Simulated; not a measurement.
C2HClSi, SMILES `C#C[Si]Cl` (charge 0, multiplicity 3).

Cartesian coordinates (Å):
```xyz
5

C     -1.4612     0.1033    -0.0680
C     -0.3108    -0.1686    -0.3499
Si     1.3044    -0.7040    -0.8382
Cl     2.9339     0.4163    -0.3244
H     -2.4663     0.3530     0.1847
```
Charge 0, spin multiplicity 3.

Task: Give the CASSCF energy (equal to the ROHF energy for a triplet in this active space) and the corrected energy for frozen-core SC-NEVPT2@CASSCF(2e,2o)/cc-pVTZ // PBE0-D3(BJ)/def2-TZVP.

Result: 
```yaml
CASSCF energy: -824.7215 Ha
corrected_energy: -825.2772 Ha
```
